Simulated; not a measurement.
Reactions of CH$_{5}$GaO$_{2}$ (`O[CH](O)[GaH2]`).

Program: an electronic-structure code. Geometries: PBE0-D4/def2-TZVP. ΔE: electronic, gas phase. CCSD(T)/CBS adds triple-zeta CCSD(T) − MP2 to the extrapolated MP2 energy (def2 sets, frozen cores). This one scheme is used for every species. DFT in def2-TZVPP. For Ga, Ge, Se outer-core shells are correlated without core-valence functions, which leaves a few kJ/mol of doubt a bond. Scalar relativity is left out up to krypton. Each species was taken in one conformer, which may not be the lowest. Close contacts that the SMILES don't draw, and that count in the energies: Ga···O 2.32 Å in `C[CH](O)[GaH2]`; Ga···O 2.19 Å in `COB[O][GaH2]`; H···Ga 1.98 Å in `[SiH3]B[S][GaH2]`.

```csv
reaction,CCSD(T)/CBS(def2) (kJ/mol)
`O[CH](O)[GaH2]` + H₂ → `O[CH2][GaH2]` + H₂O,-71
`O[CH](O)[GaH2]` → `[CH3][Ga]([OH])[OH]`,?
`O[CH](O)[GaH2]` + CH₄ → `C[CH](O)[GaH2]` + H₂O,-19
`O[CH](O)[GaH2]` → `C[O][GaH][OH]`,-214
`O[CH](O)[GaH2]` → `O[CH2][GaH][OH]`,?
`O[CH](O)[GaH2]` + `COBO` → `COB[O][GaH2]` + `OCO`,-124
`O[CH](O)[GaH2]` + `[F][GeH2][O][GeH3]` → `[F][GeH2][GaH2]` + `OC(O)[O][GeH3]`,11
`O[CH](O)[GaH2]` + `C[SeH]` → `C[Se]C(O)O` + `[GaH3]`,3
`O[CH](O)[GaH2]` + `CSB[SiH3]` → `[SiH3]B[S][GaH2]` + `CC(O)O`,?
`O[CH](O)[GaH2]` + `[SiH3][GeH3]` → `[SiH3][GeH2][GaH2]` + `OCO`,-82
```

Task: Fill in the missing values. (An estimate is asked.)

Result: the program gave: `O[CH](O)[GaH2]` → `[CH3][Ga]([OH])[OH]`: -318.8 kJ/mol; `O[CH](O)[GaH2]` → `O[CH2][GaH][OH]`: -127.1 kJ/mol; `O[CH](O)[GaH2]` + `CSB[SiH3]` → `[SiH3]B[S][GaH2]` + `CC(O)O`: -157.3 kJ/mol.

Largest T1 diagnostic: 0.016, for `[SiH3]B[S][GaH2]`.

Wall times of runs on species here (2 to 11 atoms): PBE0-D4/def2-TZVPP single point (23 runs), 0.05 to 4.8 s each on 2 to 4 threads; PBE0-D4/def2-TZVP vibrational analysis (20 runs), 0.15 s to 3.4 min each on 2 to 4 threads, plus one NVIDIA H100 GPU for 3 of the runs. They ran on various AMD EPYC, Arm Neoverse and Intel Xeon processors (where recorded). Some hosts and some GPUs were shared, and the program was a development build.
